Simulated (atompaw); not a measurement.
**tantalum: PAW (atompaw) pseudisation with PBEsol, scalar-relativistic reference atom.**

tantalum (Ta), PAW, made with atompaw 4.2.0.5 (PBEsol, scalar-relativistic). Core [Kr] 4d10 4f14, reference 5s2 5p6 5d3 6s1.5 6p0.5. Waves: 5s (bound): rc 1.65 bohr; 6s (bound): rc 2.35 bohr; 5p (bound): rc 1.55 bohr; 6p (bound): rc 2.35 bohr; 5d (bound): rc 2.35 bohr; 5d channel at 0.4 Ry: rc 2.35 bohr. Local part: bessel scheme, radius 1.60 bohr. Core correction: smooth core density matched at 1.40 bohr. Augmentation charge: besselshape compensation charge, radius 2.30 bohr; PAW radius 2.35 bohr; waves and projectors: modrrkj vanderbiltortho.

All-electron outer shells of the reference configuration (PBEsol, scalar-relativistic, ld1.x):

| shell | level (eV) | outermost node (bohr) | outermost maximum (bohr) |
| --- | --- | --- | --- |
| 4d | -222.82 | 0.22 | 0.46 |
| 5s | -73.82 | 0.54 | 0.98 |
| 5p | -40.20 | 0.58 | 1.13 |
| 4f | -25.52 | – | 0.44 |
| 6s | -5.98 | 1.32 | 2.74 |
| 5d | -4.29 | 0.65 | 1.58 |
| 6p | -1.75 | 1.59 | 3.80 |

What the tests gave:

| Property | Result |
| --- | --- |
| Cutoffs needed | 25 Ry and 45 Ry (the cutoffs (Ry, on a coarse ladder) from which the occupation-weighted sum of valence levels, in a spherical-Bessel basis at the reference potential, stays within 10 and 1 mRy of its value at 400 Ry) |
| Ghost test | no extra level below or beside the all-electron valence levels (s, p, d, f tested) (spherical-Bessel basis up to 400 Ry, 20 bohr box) |
| Lowest eigenvalue of the overlap operator | 0.02 (d channel) |
| Overlap eigenvalues printed by atompaw (projector basis) | 0.00787, 0.477, 0.717, 2.79, 24.3, 498 |
| Share of each valence orbital outside the PAW sphere | 5s 0 %, 6s 79 %, 5p 3 %, 6p 95 %, 5d 36 % |

Generation and tests took about 14 s on one core of a shared server CPU.
